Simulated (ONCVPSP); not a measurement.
**Building the ONCV potential for berkelium (PBEsol, scalar-relativistic).**

- Element: Bk
- Generator: ONCVPSP 4.0.1
- Type: optimised norm-conserving Vanderbilt (ONCV)
- Functional: PBEsol
- Relativity: scalar-relativistic
- Frozen core: [Xe] 4f14 5d10
- Valence charge: 19
- Reference configuration: 5f9 6s2 6p6 7s1.5 7p0.5
- Partial waves: 6s+7s: rc 2.10 bohr, ncon 4, nbas 7, qcut 6.1 1/bohr, 2 projectors; 6p+7p: rc 2.60 bohr, ncon 4, nbas 7, qcut 6 1/bohr, 2 projectors; d scattering state at 0.02 Ha: rc 2.60 bohr, ncon 3, nbas 6, qcut 4.3 1/bohr, 3 projectors, debl 0.6 Ha; 5f: rc 1.55 bohr, ncon 4, nbas 8, qcut 10.4 1/bohr, 2 projectors, debl 1 Ha
- Local potential: polynomial inside 1.25 bohr (lpopt 4, dvloc0 1 Ha)
- Core correction: Teter function, fcfact 1.75, rcfact 1.55

In the d channel the program set the typed energies aside and used 0.050, 0.650, 1.250 Ha.

All-electron outer shells of the reference configuration (PBEsol, scalar-relativistic, ld1.x):

```json
{"shell": "5d", "level (eV)": "-122.23", "outermost node (bohr)": "0.39", "outermost maximum (bohr)": "0.71"}
{"shell": "6s", "level (eV)": "-55.46", "outermost node (bohr)": "0.70", "outermost maximum (bohr)": "1.21"}
{"shell": "6p", "level (eV)": "-24.71", "outermost node (bohr)": "0.80", "outermost maximum (bohr)": "1.47"}
{"shell": "7s", "level (eV)": "-4.53", "outermost node (bohr)": "1.59", "outermost maximum (bohr)": "3.28"}
{"shell": "5f", "level (eV)": "-4.51", "outermost node (bohr)": "0.39", "outermost maximum (bohr)": "0.89"}
{"shell": "7p", "level (eV)": "-1.29", "outermost node (bohr)": "2.07", "outermost maximum (bohr)": "5.02"}
```

Calculated quality:

- Cutoffs needed: 46 Ha and 51 Ha (the cutoffs (Ha) at which the residual kinetic energy of the hardest occupied pseudo-wave falls to 1 and 0.1 mHa per electron)
- Ghost test: no bound ghost flagged; GHOST(+) flagged for s at 59.8 eV, p at 100.8 eV
- Largest excitation error: -93 meV (all-electron minus pseudo) for 5f9 6s1 6p6 7s2 7p0, out of 4 test configurations
- rms error of d²Exc/dni dnj: 3.63 mHa without and 1.67 mHa with the model core

Generation and tests took about 12 s on one core of a shared server CPU.
